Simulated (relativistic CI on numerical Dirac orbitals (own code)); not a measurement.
# Electric-dipole lines of Hs XXXVI

Method of calculation: Dirac-Coulomb-Breit CI, orbitals from a KLI potential per configuration, QED by a radiative potential, unscaled Slater integrals (own radial code, finite nucleus).

Configurations in the expansion (outside the closed core [Kr] 4d10 4f14): 5s²5p⁶5d⁵, 5s²5p⁶5d⁴5f, 5s²5p⁵5d⁶, 5s²5p⁶5d⁴5g, 5s²5p⁶5d⁴6s, 5s²5p⁵5d⁵5f, 5s5p⁶5d⁶, 5s²5p⁶5d³5f6s, 5s²5p⁶5d⁴6p, 5s²5p⁵5d⁵5g, 5s5p⁶5d⁵5f, 5s²5p⁶5d³6s6p, 5s²5p⁶5d⁴6d, 5s²5p⁶5d⁴7s, 5s²5p⁶5d³6s², 5s²5p⁶5d²5f6s², 5s²5p⁶5d²5g6s², 5s²5p⁵5d³5f6s², 5p⁶5d⁷, 5p⁵5d⁸, 5p⁵5d⁷5f. Double excitations out of closed p, d and f shells are left out; levels of such configurations are missing from the list, as are those of other unlisted configurations, and high levels can miss mixing partners. These lack a partner that the ground configuration has and come out too high: 5s²5p⁵5d⁵5g.

| λ vac (Å) | Lower | Upper | A (s⁻¹) | E lower (cm⁻¹) | E upper (cm⁻¹) |
| --- | --- | --- | --- | --- | --- |
| 49.050 | 5s²5p⁶5d⁵ ⁶S5/2 [2] | 5s²5p⁶5d⁴5f ²D°3/2 [313] | 1.31e+12 | 213205 | 2251924 |
| 49.054 | 5s²5p⁶5d⁵ ²H11/2 [4] | 5s²5p⁶5d⁴5f ²H°11/2 [340] | 1.34e+12 | 248325 | 2286875 |
| 49.097 | 5s²5p⁶5d⁵ ⁴G7/2 [3] | 5s²5p⁶5d⁴5f ²G°9/2 [335] | 2.49e+12 | 243057 | 2279843 |
| 49.112 | 5s²5p⁶5d⁵ ²D5/2 [7] | 5s²5p⁶5d⁴5f ²F°7/2 [357] | 2.05e+12 | 271907 | 2308068 |
| 49.131 | 5s²5p⁶5d⁵ ⁶S5/2 [2] | 5s²5p⁶5d⁴5f ⁴D°7/2 [311] | 2.07e+12 | 213205 | 2248562 |
| 49.249 | 5s²5p⁶5d⁵ ⁶S5/2 [2] | 5s²5p⁶5d⁴5f ⁴F°5/2 [308] | 1.46e+12 | 213205 | 2243717 |
| 49.255 | 5s²5p⁶5d⁵ ²H11/2 [4] | 5s²5p⁶5d⁴5f ²I°13/2 [332] | 2.42e+12 | 248325 | 2278581 |
| 49.284 | 5s²5p⁶5d⁵ ⁴D3/2 [5] | 5s²5p⁶5d⁴5f ²P°3/2 [331] | 1.91e+12 | 248571 | 2277616 |
| 49.302 | 5s²5p⁶5d⁵ ⁴G7/2 [3] | 5s²5p⁶5d⁴5f ²F°7/2 [326] | 1.09e+12 | 243057 | 2271370 |
| 49.311 | 5s²5p⁶5d⁵ ⁶S5/2 [2] | 5s²5p⁶5d⁴5f ⁴D°3/2 [307] | 2.01e+12 | 213205 | 2241145 |
| 49.324 | 5s²5p⁶5d⁵ ²H11/2 [4] | 5s²5p⁶5d⁴5f ²I°13/2 [330] | 4.67e+12 | 248325 | 2275723 |
| 49.333 | 5s²5p⁶5d⁵ ²F7/2 [8] | 5s²5p⁶5d⁴5f ²G°9/2 [358] | 6.37e+12 | 281707 | 2308749 |
| 49.341 | 5s²5p⁶5d⁵ ²D5/2 [1] | 5s²5p⁶5d⁴5f ²D°5/2 [175] | 7.13e+12 | 0 | 2026724 |
| 49.365 | 5s²5p⁶5d⁵ ²G9/2 [6] | 5s²5p⁶5d⁴5f ²H°11/2 [340] | 5.72e+12 | 261151 | 2286875 |
| 49.394 | 5s²5p⁶5d⁵ ⁴P1/2 [9] | 5s²5p⁶5d⁴5f ²P°1/2 [355] | 5.47e+12 | 282515 | 2307058 |
| 49.420 | 5s²5p⁶5d⁵ ²D5/2 [1] | 5s²5p⁶5d⁴5f ⁴H°7/2 [171] | 1.18e+12 | 0 | 2023490 |
| 49.474 | 5s²5p⁶5d⁵ ²D5/2 [1] | 5s²5p⁶5d⁴5f ²F°7/2 [168] | 5.19e+12 | 0 | 2021266 |
| 49.495 | 5s²5p⁶5d⁵ ²D3/2 [10] | 5s²5p⁶5d⁴5f ²F°5/2 [380] | 6.32e+12 | 332895 | 2353294 |
| 49.516 | 5s²5p⁶5d⁵ ⁴G7/2 [3] | 5s²5p⁶5d⁴5f ⁴F°7/2 [318] | 2.20e+12 | 243057 | 2262599 |
| 49.537 | 5s²5p⁶5d⁵ ²G9/2 [6] | 5s²5p⁶5d⁴5f ²G°9/2 [335] | 3.65e+12 | 261151 | 2279843 |
| 49.558 | 5s²5p⁶5d⁵ ²D5/2 [1] | 5s²5p⁶5d⁴5f ²D°3/2 [163] | 5.69e+12 | 0 | 2017829 |
| 49.608 | 5s²5p⁶5d⁵ ²D5/2 [7] | 5s²5p⁶5d⁴5f ²F°5/2 [341] | 1.85e+12 | 271907 | 2287700 |
| 49.694 | 5s²5p⁶5d⁵ ⁶S5/2 [2] | 5s²5p⁶5d⁴5f ²F°5/2 [301] | 3.05e+12 | 213205 | 2225515 |
| 49.773 | 5s²5p⁶5d⁵ ⁴D3/2 [5] | 5s²5p⁶5d⁴5f ²F°5/2 [317] | 1.45e+12 | 248571 | 2257692 |
| 49.773 | 5s²5p⁶5d⁵ ²D5/2 [7] | 5s²5p⁶5d⁴5f ²F°7/2 [336] | 1.13e+12 | 271907 | 2281020 |
| 49.812 | 5s²5p⁶5d⁵ ⁴D3/2 [5] | 5s²5p⁶5d⁴5f ⁴D°5/2 [315] | 2.40e+12 | 248571 | 2256114 |
| 49.917 | 5s²5p⁶5d⁵ ⁶S5/2 [2] | 5s²5p⁶5d⁴5f ⁴P°3/2 [293] | 1.77e+12 | 213205 | 2216546 |
| 49.962 | 5s²5p⁶5d⁵ ⁴G7/2 [3] | 5s²5p⁶5d⁴5f ⁴F°9/2 [309] | 3.01e+12 | 243057 | 2244582 |
| 49.964 | 5s²5p⁶5d⁵ ²G9/2 [6] | 5s²5p⁶5d⁴5f ⁴F°7/2 [318] | 1.74e+12 | 261151 | 2262599 |
| 49.984 | 5s²5p⁶5d⁵ ⁴G7/2 [3] | 5s²5p⁶5d⁴5f ⁴F°5/2 [308] | 2.72e+12 | 243057 | 2243717 |
| 49.996 | 5s²5p⁶5d⁵ ⁶S5/2 [2] | 5s²5p⁶5d⁴5f ²F°5/2 [291] | 8.89e+11 | 213205 | 2213365 |
| 50.046 | 5s²5p⁶5d⁵ ²H11/2 [4] | 5s²5p⁶5d⁴5f ²H°11/2 [310] | 4.61e+12 | 248325 | 2246495 |
| 50.094 | 5s²5p⁶5d⁵ ²H11/2 [4] | 5s²5p⁶5d⁴5f ⁴F°9/2 [309] | 9.16e+11 | 248325 | 2244582 |
| 50.252 | 5s²5p⁶5d⁵ ²D3/2 [10] | 5s²5p⁶5d⁴5f ²D°3/2 [367] | 4.12e+12 | 332895 | 2322853 |
| 50.260 | 5s²5p⁶5d⁵ ²F7/2 [8] | 5s²5p⁶5d⁴5f ²F°7/2 [326] | 2.39e+12 | 281707 | 2271370 |
| 50.276 | 5s²5p⁶5d⁵ ⁶S5/2 [2] | 5s²5p⁶5d⁴5f ⁴F°7/2 [284] | 7.31e+11 | 213205 | 2202241 |
| 50.317 | 5s²5p⁶5d⁵ ²G9/2 [6] | 5s²5p⁶5d⁴5f ⁴D°7/2 [311] | 9.19e+11 | 261151 | 2248562 |
| 50.369 | 5s²5p⁶5d⁵ ²G9/2 [6] | 5s²5p⁶5d⁴5f ²H°11/2 [310] | 8.65e+11 | 261151 | 2246495 |
| 52.106 | 5s²5p⁶5d⁵ ⁶S5/2 [11] | 5s²5p⁶5d⁴5f ⁴F°7/2 [392] | 1.34e+12 | 454616 | 2373785 |
| 52.481 | 5s²5p⁶5d⁵ ⁴D7/2 [12] | 5s²5p⁶5d⁴5f ⁴F°9/2 [398] | 1.43e+12 | 477223 | 2382669 |
| 52.553 | 5s²5p⁶5d⁵ ⁴G11/2 [13] | 5s²5p⁶5d⁴5f ⁴F°9/2 [398] | 1.28e+12 | 479810 | 2382669 |
| 52.931 | 5s²5p⁶5d⁵ ⁴G9/2 [14] | 5s²5p⁶5d⁴5f ⁴F°7/2 [392] | 1.44e+12 | 484548 | 2373785 |
| 53.190 | 5s²5p⁶5d⁵ ⁶S5/2 [2] | 5s²5p⁶5d⁴5f ²F°7/2 [213] | 7.41e+11 | 213205 | 2093251 |
| 57.867 | 5s²5p⁶5d⁵ ²I13/2 [15] | 5s²5p⁶5d⁴5f ²H°11/2 [298] | 1.10e+12 | 494973 | 2223071 |
| 60.414 | 5s²5p⁶5d⁵ ²H11/2 [4] | 5s²5p⁶5d⁴5f ⁴I°13/2 [117] | 3.26e+11 | 248325 | 1903573 |

Terms are leading LS components. Brackets give the number of a level in order of energy, since labels repeat. The list gives strong lines, with weight on those to low levels, without lines whose two gauges differ by over a factor of 2.5, among the lowest 400 of 10734 levels, so that lines to higher ones, which can be the strongest, are missing. Levels whose partners in the same complex of configurations lie outside the list can be far off, and so can their lines. Rates are taken at the computed energies, electric ones in the length gauge.

At this charge energies of transitions that change n are usually good to better than 1 %, and those within a shell (Δn = 0) to a few per cent. Terms inside the open d or f shell come out 10 to 20 % too wide with unscaled integrals.

LS names give the leading component of a level, which can be under half, so a name can repeat, a term be missing and a line seem to break the LS rules.

Cost: the calculation behind this took 17 s of wall time on one thread of Arm Neoverse V1. The host was shared with other jobs, which can slow a run.
